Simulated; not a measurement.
The same redistribution along the group B, Al, Ga, In.

Program: an electronic-structure code. Geometries: PBE0-D4/def2-TZVP. ΔE: electronic, gas phase. CBS: MP2 limit from def2 TZ/QZ plus the TZ coupled-cluster correction, frozen cores. This one scheme is used for every species. DFT in def2-TZVPP. Elements past krypton have def2 core potentials. For Ga, In, Sn outer-core shells are correlated without core-valence functions, which leaves a few kJ/mol of doubt a bond. Scalar relativity is left out up to krypton. Each species was taken in one conformer, which may not be the lowest.

| reaction | CCSD(T)/CBS(def2) (eV) |
| --- | --- |
| `NB(S)S` + `[CH3][SnH]([F])[SH]` → `SB(S)S` + `[CH3][SnH]([NH2])[F]` | 1.03 |
| `[NH2][Al]([SH])[SH]` + `[CH3][SnH]([F])[SH]` → `[SH][Al]([SH])[SH]` + `[CH3][SnH]([NH2])[F]` | 0.44 |
| `[NH2][Ga]([SH])[SH]` + `[CH3][SnH]([F])[SH]` → `[SH][Ga]([SH])[SH]` + `[CH3][SnH]([NH2])[F]` | 0.15 |
| `[NH2][In]([SH])[SH]` + `[CH3][SnH]([F])[SH]` → `[SH][In]([SH])[SH]` + `[CH3][SnH]([NH2])[F]` | ? |

(1) Fill in the missing values. (Best estimate.)

Largest T1 diagnostic: 0.014, for `[NH2][In]([SH])[SH]`.

Answers

(1) Computed: `[NH2][In]([SH])[SH]` + `[CH3][SnH]([F])[SH]` → `[SH][In]([SH])[SH]` + `[CH3][SnH]([NH2])[F]`: -0.17 eV.

Wall times of runs on species here (7 to 10 atoms): PBE0-D4/def2-TZVPP single point (10 runs), 1.3 to 4.2 s each; PBE0-D4/def2-TZVP vibrational analysis (10 runs), 39 s to 2.8 min each. They ran on 2 to 4 threads of various AMD EPYC, Arm Neoverse and Intel Xeon processors (where recorded). Some hosts were shared with other jobs. The program was a development build.
